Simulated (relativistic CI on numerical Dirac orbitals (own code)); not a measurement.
Calculated levels, Ra14+

These numbers are calculated, not measured: Dirac-Coulomb-Breit CI, separate exchange-only KLI orbitals for each configuration, a model potential for QED, unscaled Slater integrals (own radial code, finite nucleus).

Configurations in the expansion (outside the closed core [Kr] 4d10 4f14): 5s²5p⁶5d⁶, 5s²5p⁶5d⁵5f, 5s²5p⁵5d⁷, 5s²5p⁶5d⁵6s, 5s²5p⁴5d⁸, 5s²5p⁶5d⁵6p, 5s²5p⁶5d⁴6s², 5s²5p⁶5d⁵5g, 5s5p⁶5d⁷, 5s²5p⁶5d⁴5f6s, 5s²5p⁶5d⁵6d, 5s²5p⁶5d⁵7s, 5p⁶5d⁸, 5s5p⁶5d⁵6s², 5s5p⁶5d⁶6s, 5p⁶5d⁷6s. Levels of other configurations are missing.

The lowest level is 5s²5p⁶5d⁶ ⁵D4, with 47 % of that term; Hund's rules for 5s²5p⁶5d⁶ give ⁵D with J = 4, in agreement.

```csv
No.,Configuration,Term,J,E (eV),%,Landé g,jj configuration (%)
1,5s²5p⁶5d⁶,⁵D,4,0.0000,47,1.323,5d5/2^2 (89)
2,5s²5p⁶5d⁶,³P,2,1.2643,43,1.339,5d5/2^2 (90)
3,5s²5p⁶5d⁶,³P,0,3.7237,42,,5d5/2^2 (73)
4,5s²5p⁶5d⁶,⁵D,3,4.9301,75,1.409,5d3/2^3 5d5/2^3 (91)
5,5s²5p⁶5d⁶,⁵D,1,5.6981,60,1.377,5d3/2^3 5d5/2^3 (92)
6,5s²5p⁶5d⁶,⁵D,4,5.9268,36,1.147,5d3/2^3 5d5/2^3 (87)
7,5s²5p⁶5d⁶,³G,5,7.5878,59,1.130,5d3/2^3 5d5/2^3 (99)
8,5s²5p⁶5d⁶,³H,6,7.8172,73,1.120,5d3/2^3 5d5/2^3 (98)
9,5s²5p⁶5d⁶,³F,2,8.3818,50,0.941,5d3/2^3 5d5/2^3 (88)
10,5s²5p⁶5d⁶,³F,3,8.6449,30,1.047,5d3/2^3 5d5/2^3 (94)
11,5s²5p⁶5d⁶,⁵D,2,10.3662,34,1.199,5d3/2^3 5d5/2^3 (53)
12,5s²5p⁶5d⁶,³P,0,10.6413,83,,5d3/2^3 5d5/2^3 (64)
13,5s²5p⁶5d⁶,³D,1,10.7627,48,1.020,5d3/2^3 5d5/2^3 (88)
14,5s²5p⁶5d⁶,³G,4,11.0381,40,1.035,5d3/2^3 5d5/2^3 (84)
15,5s²5p⁶5d⁶,³P,2,11.7180,41,1.371,5d3/2^2 5d5/2^4 (70)
16,5s²5p⁶5d⁶,³F,3,11.7508,51,1.084,5d3/2^3 5d5/2^3 (96)
17,5s²5p⁶5d⁶,⁵D,0,12.1470,50,,5d3/2^2 5d5/2^4 (84)
18,5s²5p⁶5d⁶,³F,4,13.0671,42,1.092,5d3/2^2 5d5/2^4 (94)
19,5s²5p⁶5d⁶,³D,3,13.7140,32,1.196,5d3/2^2 5d5/2^4 (82)
20,5s²5p⁶5d⁶,³H,5,13.9590,59,1.101,5d3/2^2 5d5/2^4 (99)
21,5s²5p⁶5d⁶,³G,3,14.7800,49,0.943,5d3/2^2 5d5/2^4 (95)
22,5s²5p⁶5d⁶,¹I,6,15.0142,73,1.044,5d3/2^2 5d5/2^4 (98)
23,5s²5p⁶5d⁶,³P,1,15.5727,58,1.100,5d3/2^2 5d5/2^4 (85)
24,5s²5p⁶5d⁶,¹D,2,16.1419,35,1.059,5d3/2^2 5d5/2^4 (87)
25,5s²5p⁶5d⁶,¹G,4,16.2651,57,1.061,5d3/2^2 5d5/2^4 (86)
26,5s²5p⁶5d⁶,³F,2,18.1134,75,0.822,5d3/2^2 5d5/2^4 (94)
27,5s²5p⁶5d⁶,³F,4,18.9129,63,1.161,5d3/2^2 5d5/2^4 (88)
28,5s²5p⁶5d⁶,³P,1,19.0609,69,1.500,5d3/2 5d5/2^5 (94)
29,5s²5p⁶5d⁶,¹G,4,22.1902,53,1.024,5d3/2 5d5/2^5 (83)
30,5s²5p⁶5d⁶,¹D,2,22.5449,78,1.056,5d3/2^2 5d5/2^4 (89)
31,5s²5p⁶5d⁶,³P,2,22.8895,35,1.205,5d3/2 5d5/2^5 (85)
32,5s²5p⁶5d⁶,³F,3,23.2450,43,1.065,5d3/2 5d5/2^5 (92)
33,5s²5p⁶5d⁶,¹S,0,24.2870,58,,5d3/2^2 5d5/2^4 (56)
34,5s²5p⁶5d⁶,¹S,0,29.1601,58,,5d5/2^6 (60)
35,5d⁵(6S)6s,⁷S,3,66.7066,41,1.702,5d5/2 6s (66)
36,5d⁵(4P)6s,³P,2,68.7898,20,1.242,5d5/2 6s (90)
37,5d⁵(6S)6s,⁷S,3,71.5370,31,1.393,5d3/2^3 5d5/2^2 6s (54)
38,5d⁵(6S)6s,⁵S,2,72.8652,36,1.164,5d3/2^3 5d5/2^2 6s (90)
39,5d⁵(4G)6s,⁵G,4,74.0525,36,1.278,5d3/2^3 5d5/2^2 6s (96)
40,5d⁵(4D)6s,⁵D,2,74.4753,37,1.480,5d3/2^3 5d5/2^2 6s (90)
41,5d⁵(4G)6s,⁵G,6,74.6307,53,1.233,5d3/2^3 5d5/2^2 6s (91)
42,5d⁵(4D)6s,⁵D,1,74.7641,37,1.460,5d3/2^3 5d5/2^2 6s (91)
43,5d⁵(4G)6s,⁵G,5,74.9735,48,1.203,5d3/2^3 5d5/2^2 6s (88)
44,5d⁵(4G)6s,⁵G,3,75.1507,40,1.064,5d3/2^3 5d5/2^2 6s (81)
45,5d⁵(4D)6s,⁵D,3,75.8485,38,1.247,5d3/2^3 5d5/2^2 6s (86)
46,5d⁵(4G)6s,³G,5,76.2278,39,1.086,5d3/2^3 5d5/2^2 6s (96)
47,5d⁵(4G)6s,³G,4,76.5943,36,1.087,5d3/2^3 5d5/2^2 6s (87)
48,5d⁵(4P)6s,⁵P,1,76.6381,30,1.530,5d3/2^3 5d5/2^2 6s (83)
49,5d⁵(4D)6s,³D,2,76.8072,35,1.073,5d3/2^3 5d5/2^2 6s (75)
50,5d⁵(4D)6s,⁵D,0,77.1614,50,,5d3/2^3 5d5/2^2 6s (70)
51,5d⁵(2F)6s,³F,4,77.1805,37,1.229,5d3/2^3 5d5/2^2 6s (85)
52,5d⁵(2G)6s,³G,3,77.9397,33,1.033,5d3/2^3 5d5/2^2 6s (86)
53,5d⁵(2D)6s,³D,3,78.8038,36,1.315,5d3/2^2 5d5/2^3 6s (52)
54,5d⁵(2D)6s,³D,1,79.3398,48,0.660,5d3/2^3 5d5/2^2 6s (63)
55,5d⁵(2D)6s,³D,2,79.4563,39,1.168,5d3/2^2 5d5/2^3 6s (72)
56,5d⁵(4D)6s,⁵D,4,79.8163,41,1.277,5d3/2^2 5d5/2^3 6s (85)
57,5d⁵(2D)6s,¹D,2,79.9269,29,1.101,5d3/2^3 5d5/2^2 6s (54)
58,5d⁵(2I)6s,³I,6,80.3032,49,1.136,5d3/2^2 5d5/2^3 6s (92)
59,5d⁵(4G)6s,⁵G,5,80.3074,42,1.185,5d3/2^2 5d5/2^3 6s (87)
60,5d⁵(4D)6s,³D,3,81.0964,43,1.131,5d3/2^2 5d5/2^3 6s (92)
61,5d⁵(4D)6s,⁵D,1,81.2659,29,1.221,5d3/2^2 5d5/2^3 6s (90)
62,5d⁵(4D)6s,⁵D,0,81.2700,48,,5d3/2^2 5d5/2^3 6s (82)
63,5d⁵(4G)6s,³G,5,81.4972,61,1.073,5d3/2^2 5d5/2^3 6s (99)
64,5d⁵(2I)6s,³I,7,81.5594,100,1.142,5d3/2^2 5d5/2^3 6s (100)
65,5d⁵(4P)6s,⁵P,2,81.6107,42,1.358,5d3/2^2 5d5/2^3 6s (84)
66,5d⁵(4G)6s,³G,4,81.8365,65,1.061,5d3/2^2 5d5/2^3 6s (91)
67,5d⁵(2F)6s,³F,3,82.1280,27,1.148,5d3/2^2 5d5/2^3 6s (88)
68,5d⁵(2F)6s,³F,2,82.4593,50,0.887,5d3/2^2 5d5/2^3 6s (87)
69,5d⁵(2I)6s,¹I,6,82.5059,67,1.015,5d3/2^2 5d5/2^3 6s (98)
70,5d⁵(4D)6s,³D,1,82.5440,40,0.854,5d3/2^2 5d5/2^3 6s (94)
```

Energies count from the lowest computed level. Percentages are summed over parent terms; the parents shown are those of the largest component, closed shells are left out there. Filled j subshells are mostly left out of the jj labels.

The mean weight of the leading LS term, summed over parents, in these 70 levels is 48 %, and that of the leading jj configuration (from the same eigenvectors) 85 %, so jj coupling describes them better and the LS labels are nominal.

At this charge energies of transitions that change n are usually good to better than 1 %, and those within a shell (Δn = 0) to a few per cent. Terms inside the open d or f shell come out 10 to 20 % too wide with unscaled integrals. Levels and lines within the n = 5 or 6 shells can be off by up to 10 % or somewhat more, and those that change n by about 2 %, since core polarisation is missing.

LS names give the leading component of a level, which can be under half, so a name can repeat, a term be missing and a line seem to break the LS rules.

The run behind this took 2.3 s on one thread (processor not recorded).
